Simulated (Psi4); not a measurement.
C2H5O, charge -1, singlet, geometry from GFN2-xTB (a state made from the parent by changing its charge) (a gas-phase anion, which may not be bound at this level), with bond 5-1 at 1.6 times its length. Base run: BLYP/STO-3G in Psi4.

Input for Psi4:
```
memory 2 GB

molecule mol {
-1 1
C     1.179418   -0.151504    0.236929
C    -0.387982   -0.311621    0.145566
O    -1.019543    0.614248   -0.503646
H     1.629553   -0.974263    0.800349
H     1.857545   -0.122263   -1.369318
H     1.421715    0.790972    0.727662
H    -0.716444   -0.435613    1.252726
H    -0.530339   -1.383097   -0.279566
}

set {
  basis sto-3g
  reference rks
}

energy('blyp')
print_variables()
```

Variants of this job, named by their change:

| change | ΔE vs base (µEh) | SCF cycles | grid points | basis functions | outcome |
|---|---|---|---|---|---|
| base | 0.0 | 14 | 172004 | 20 | converged |
| guess = sapgau | 0.0 | 15 | 172004 | 20 | converged |
| scf_type = out_of_core | 1192 | 14 | 172004 | 20 | converged |
| scf_type = dfdirj+cosx | 0.0 | 15 | 172004 | 20 | converged |
| ints_tolerance = 1e-8 | 0.0 | 14 | 172004 | 20 | converged |
| dft_spherical_points = 974 | -0.3 | 14 | 553998 | 20 | converged |
| dft_spherical_points = 434 | -0.2 | 14 | 247094 | 20 | converged |
| cholesky_tolerance = 1e-6 (with scf_type cd) | 1191 | 14 | 172004 | 20 | converged |
| damping_percentage = 50 | - | - | - | 20 | not converged |
| scf_type = mem_df | 0.0 | 14 | 172004 | 20 | converged |
| scf_type = dfdirj+link | 0.0 | 14 | 172004 | 20 | converged |
| dft_radial_scheme = becke | -0.3 | 14 | 150992 | 20 | converged |
| guess = core | 0.0 | 22 | 172004 | 20 | converged |

A gas-phase anion may not be bound at this level; its values then depend on the basis.
